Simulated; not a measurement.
Starting geometry of a relaxation: 1,3-disilacyclobutane (intended: SMILES C1[SiH2]C[SiH2]1), positions of C3 and Si4 exchanged.

```xyz
12

C      0.2625     0.3534     1.2529
Si     1.3465    -0.2460    -0.2141
C     -1.3420     0.2780     0.2030
Si    -0.2682    -0.3921    -1.2401
H      0.5139     1.3393     1.6357
H      0.2646    -0.3159     2.1103
H      2.2896     0.7588    -0.7139
H      2.0557    -1.5087     0.0134
H     -0.2912     0.2062    -2.1479
H     -0.5138    -1.4087    -1.5408
H     -1.9529     1.5848    -0.0565
H     -2.3647    -0.6491     0.6980
```
Charge 0, spin multiplicity 1.

Describe the outcome of relaxing it with PBE0/def2-TZVP, restricted as run.

After 17 energy evaluations the energy has fallen by 250.8 kcal/mol and it ends as 1,2-disilacyclobutane, SMILES C1C[SiH2][SiH2]1, keeping the ring order that the exchange created. Against the start: Newly counted as bonds: C1–C3 (1.92 → 1.55 Å), C3–H11 (1.47 → 1.09 Å), C3–H12 (1.47 → 1.09 Å). The end point (C2): minimum.

Final geometry:
Bonds (Å): C1–Si2 1.908, C1–C3 1.553, C1–H5 1.092, C1–H6 1.095, Si2–Si4 2.327, Si2–H7 1.491, Si2–H8 1.489, C3–Si4 1.908, C3–H11 1.095, C3–H12 1.092, Si4–H9 1.489, Si4–H10 1.490; angles (°): Si2–C1–C3 98.5, Si2–C1–H5 118.0, Si2–C1–H6 108.2, C3–C1–H5 114.4, C3–C1–H6 110.0, H5–C1–H6 107.4, C1–Si2–Si4 76.1, C1–Si2–H7 111.5, C1–Si2–H8 118.1, Si4–Si2–H7 113.3, Si4–Si2–H8 125.7, H7–Si2–H8 108.5, C1–C3–Si4 98.5, C1–C3–H11 110.0, C1–C3–H12 114.4, Si4–C3–H11 108.2, Si4–C3–H12 118.0, H11–C3–H12 107.4, Si2–Si4–C3 76.2, Si2–Si4–H9 125.7, Si2–Si4–H10 113.3, C3–Si4–H9 118.1, C3–Si4–H10 111.5, H9–Si4–H10 108.5.

Another start of this set ends 16.0 kcal/mol lower at this level (the intended 1,3-disilacyclobutane, C2v; bonds 4 C–H, 4 C–Si, 4 H–Si, and a cross-ring Si···Si contact that falls within the distance limit but is not a bond). Bonds are judged by distance (1.2 times the sum of covalent radii, 1.32 for bridging hydrogen, 1.5 where pieces are held stiffly; atoms across a flat four-ring of two O, N, S or halogen bridges, and doubly bridged s-block atoms, are not joined).
